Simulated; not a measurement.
`C[CH2][Al]([SH])[SH]` + `OC(O)F` → `CCOC(O)F` + `[SH][AlH][SH]`  (substitution at a C–Al bond)

Calculated with an electronic-structure code (gas phase, PBE0-D4/def2-TZVP geometries, no zero-point term in ΔE). CCSD(T)/CBS is the MP2 limit (def2-TZVPP, def2-QZVPP) plus CCSD(T) − MP2 in def2-TZVPP, frozen cores. This one scheme is used for every species. Functionals use def2-TZVPP. One conformer a species, not always the lowest.

Q: Is it downhill or uphill in electronic energy at CCSD(T)/CBS, and by how much? (An estimate is asked.)

A: Computed: Uphill: ΔE = +16.3 kcal/mol.

Q: What do these levels give: ωB97X-V, PBE, SCS-MP2/def2-TZVPP, MP2/def2-QZVPP, MP2/CBS(def2), CCSD/CBS(def2)? (Best estimate.)

A: The calculation gave: ωB97X-V 13.9, PBE 15.6, SCS-MP2/def2-TZVPP 15.6, MP2/def2-QZVPP 17.8, MP2/CBS(def2) 18.1, CCSD/CBS(def2) 16.0 kcal/mol.

Largest T1 diagnostic among the species: 0.011.

In def2-TZVPP, CCSD(T) changes the Hartree–Fock value by +3.6 kcal/mol (the triples alone add +0.3 kcal/mol) and MP2 changes it by +5.5 kcal/mol.

Wall times of runs on species here: PBE0-D4/def2-TZVP vibrational analysis (3 runs), 60 s to 3.8 min each. They ran on 2 to 4 threads of Arm Neoverse V1 or Arm Neoverse V2 (where recorded). Some shared hosts; development build.
